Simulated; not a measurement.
Compare A (`N[CH2][SbH][CH]=O`) with its isomer B (`C/C(O)=[N]\[SbH2]`).

Computed with an electronic-structure code on PBE0-D4/def2-TZVP structures; ΔE is electronic, products minus reactants. CCSD(T)/CBS adds triple-zeta CCSD(T) − MP2 to the extrapolated MP2 energy (def2 sets, frozen cores). Functionals use def2-TZVPP. B3LYP here is the variant with VWN-RPA as its local correlation; programs differ in this. Elements past krypton have def2 core potentials. For Sb outer-core shells are correlated without core-valence functions, which leaves a few kJ/mol of doubt a bond. Each species was taken in one conformer, which may not be the lowest.

A:

Z-matrix (Å, degrees):
```
C
Sb 1 2.173
N 1 1.447 2 106.2
H 1 1.091 2 106.8 3 117.5
H 1 1.096 2 109.0 3 -125.6
C 2 2.210 1 91.0 3 70.1
H 2 1.718 1 96.6 3 158.9
H 3 1.013 1 110.1 2 -74.7
H 3 1.012 1 111.4 2 165.3
O 6 1.199 2 123.5 1 -24.4
H 6 1.115 2 116.5 1 157.1
```

B:

Z-matrix (Å, degrees):
```
C
C 1 1.498
H 1 1.088 2 111.5
H 1 1.093 2 109.5 3 120.7
H 1 1.093 2 110.1 3 -121.3
O 2 1.352 1 111.3 3 -7.1
N 2 1.261 1 129.1 3 173.8
H 6 0.968 2 105.7 1 -179.0
Sb 7 2.035 2 122.4 1 -4.8
H 9 1.722 7 98.0 2 54.2
H 9 1.708 7 92.5 2 145.6
```

Problem. Which is lower in electronic energy at CCSD(T)/CBS, and by how much? (Best estimate.)

Solution. The calculation gave: B, by 18.4 kcal/mol.

Problem. Give E(B) − E(A) in kcal/mol with CCSD(T)/def2-TZVPP, r2SCAN-D4, MP2/def2-TZVPP, HF/def2-TZVPP, B3LYP, ωB97M-V, B2PLYP. (Estimate.)

Solution. Computed: CCSD(T)/def2-TZVPP -18.9, r2SCAN-D4 -20.5, MP2/def2-TZVPP -19.5, HF/def2-TZVPP -21.9, B3LYP -18.6, ωB97M-V -20.1, B2PLYP -19.1. None reverses the order clearly.

Largest T1 diagnostic: 0.015.

From PBE to PBE0 (25 % exact exchange), in def2-TZVPP and without D4, E(B) − E(A) moves by −1.7 kcal/mol. In def2-TZVPP, CCSD(T) changes the Hartree–Fock value by +3.0 kcal/mol (the triples alone add +0.2 kcal/mol) and MP2 changes it by +2.4 kcal/mol.

Wall times of runs on species here (11 atoms): PBE0-D4/def2-TZVPP single point (2 runs), 2.2 to 3.4 s each; r2SCAN-D4/def2-TZVPP single point (2 runs), 3.2 to 5.5 s each; wB97M-V/def2-TZVPP single point (2 runs), 7.5 to 14 s each; PBE0-D4/def2-TZVP relaxation (2 runs), 23 to 58 s each; CCSD(T)/def2-TZVPP single point (2 runs), 2.9 to 5.8 min each; PBE0-D4/def2-TZVP vibrational analysis, 7.9 min. They ran on 4 threads of Arm Neoverse V1 or Intel Xeon Platinum 8488C (where recorded). Some hosts were shared, so the times are rough. The program was a development build.
